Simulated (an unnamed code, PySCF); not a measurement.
B(F)2(OH)(HOMe) (CH5BF2O2), SMILES CO.OB(F)F (of its parts, which are bonded in the computed structure), neutral, multiplicity 1. Atoms are numbered in the order given.

```xyz
11

B      0.1482     0.2876     0.6025
F     -0.1451     1.4793     0.0320
F      1.4299     0.1410     1.0264
O     -0.8728    -0.3180     1.2937
H     -0.5397    -1.0248     1.8527
C     -0.8397    -0.6936    -1.7565
O      0.2983    -0.7256    -0.9055
H     -1.0010     0.3127    -2.1702
H     -1.6946    -0.9607    -1.1236
H     -0.7304    -1.4331    -2.5630
H      1.0887    -0.4262    -1.3734
```
Charge 0, spin multiplicity 1.

Geometry: PBE0-D3(BJ)/def2-SVP. The structure was generated by enumeration; whether it is a known compound was not checked. Other conformers were not sampled.

Two levels are set side by side: PBE-D3(BJ)/def2-SVP (unnamed code) and PBE0-D3(BJ)/def2-SVP (unnamed code). Each level has its own optimised geometry; the coordinates shown are those of the second. Frequencies come from the Hessian of PySCF at each geometry. Differences are taken from unrounded values.

```
quantity                            PBE0-D3(BJ)  PBE-D3(BJ)  PBE-D3(BJ) minus PBE0-D3(BJ)
----------------------------------  -----------  ----------  ----------------------------
mean bond length (Å)                      1.192       1.202                         0.010
bond B1–F2 (Å)                            1.353       1.362                         0.009
bond B1–F3 (Å)                            1.358       1.367                         0.009
bond B1–O4 (Å)                            1.374       1.382                         0.008
bond C6–O7 (Å)                            1.421       1.435                         0.014
bond O4–H5 (Å)                            0.961       0.972                         0.011
bond C6–H8 (Å)                            1.100       1.109                         0.009
bond C6–H9 (Å)                            1.097       1.105                         0.009
bond C6–H10 (Å)                           1.100       1.109                         0.009
bond O7–H11 (Å)                           0.966       0.977                         0.011
highest harmonic wavenumber (cm⁻¹)         3944        3777                          -167
mean harmonic wavenumber (cm⁻¹)            1289        1240                           -49
zero-point energy (kcal/mol)              49.75       47.87                         -1.88
```

Exact exchange shortens and stiffens bonds; PBE has none. Differences between two approximate levels are no errors against the true value.
